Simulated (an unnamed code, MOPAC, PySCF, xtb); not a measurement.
Pair of molecules: GeH4 (SMILES [GeH4]) (first 5 atoms) with CH6Si (SMILES C[SiH3]); geometry from B3LYP-D3(BJ)/def2-TZVP, rigid monomers moved along the line of their centres of mass till Ge1···H10 is 4.35 Å.
(charge 0, multiplicity 1):
```xyz
13

Ge     0.18698    -0.15006     0.20539
H      0.70287    -1.19527     1.20463
H      0.86881    -0.35826    -1.15467
H      0.49695     1.25767     0.73187
H     -1.33267    -0.31166     0.04504
C     -1.36738     0.39608     5.17951
Si     0.38381    -0.00414     5.72220
H     -1.52997     1.47501     5.15464
H     -2.09264    -0.03901     5.86966
H     -1.57535     0.00018     4.18441
H      1.37380     0.65143     4.83511
H      0.62076    -1.46753     5.68607
H      0.61382     0.47256     7.10822
```

```
level                                                 interaction energy (meV)  minus MP2/CBS(def2-SVPD, def2-TZVPPD) + ΔCCSD(T)/def2-SVPD  cost
----------------------------------------------------  ------------------------  ----------------------------------------------------------  ----
PM3                                                                        4.7                                                        20.2     -
PM6                                                                      205.8                                                       221.3     -
PM7                                                                      -10.9                                                         4.6     -
GFN1-xTB                                                                 -78.2                                                       -62.7     -
GFN2-xTB                                                                 -32.7                                                       -17.2     -
HF/STO-3G (no counterpoise)                                                0.7                                                        16.2     -
HF/3-21G (no counterpoise)                                                -6.8                                                         8.7     -
HF/6-31G*                                                                  2.1                                                        17.6     -
HF/6-31G* (no counterpoise)                                               -2.0                                                        13.5     -
PBE/def2-TZVPPD                                                           -5.6                                                         9.9    ×1
BP86/6-31G* (no counterpoise)                                              6.7                                                        22.2     -
r2SCAN-D3(BJ)/def2-TZVPPD                                                -17.1                                                        -1.6    ×2
r2SCAN-D4/def2-TZVPPD                                                    -15.6                                                        -0.2    ×2
B3LYP/def2-TZVPPD                                                          7.7                                                        23.2    ×2
PBE0-D3(BJ)/def2-TZVPPD                                                  -23.2                                                        -7.7    ×2
M06-2X/6-31G* (no counterpoise)                                          -15.5                                                         0.0     -
MP2/6-31G* (no counterpoise)                                             -15.9                                                        -0.4     -
MP2/def2-TZVPPD                                                          -14.4                                                         1.1  ×0.8
CCSD/def2-SVPD                                                           -12.5                                                         3.0     -
MP2/CBS(def2-SVPD, def2-TZVPPD) + ΔCCSD(T)/def2-SVPD                     -15.5                                                         0.0    ×6
```

 The comparison column counts from a level with limits of its own.

The rows run from -78.2 (GFN1-xTB) to 205.8 meV (PM6).

Counterpoise-corrected where a basis set is named; no monomer relaxation. Rows marked so take none.

Frozen-core correlation. Filled d and f shells under p-block atoms count as core. CBS(a, b) extrapolates the correlation energy as X⁻³ and adds the Hartree–Fock energy of set b. Rows in 3-21G, 6-31G*, STO-3G carry no dispersion term and start afresh at each structure (6-31G* with six Cartesian d functions); the Pople sets are all-electron and without relativity. MP2/6-31G* freezes PySCF's default core, which leaves 3d correlated. The state reached by PM3, PM6, PM7 isn't checked; PM7 holds dispersion and hydrogen-bond terms.

The values were computed with the unnamed code (Gaussian orbitals); MOPAC for PM3, PM6, PM7 (differences of heats of formation); PySCF for 3-21G rows, 6-31G* rows, STO-3G rows, the dispersion terms; xtb for the GFN methods. Each number belongs to the level named beside it.

Costs are rough ratios of core time to PBE/def2-TZVPPD (about 11 s over the structures, on one shared machine); a dash marks a level with no comparable run of its own.

The unnamed code is a program for electronic structure.
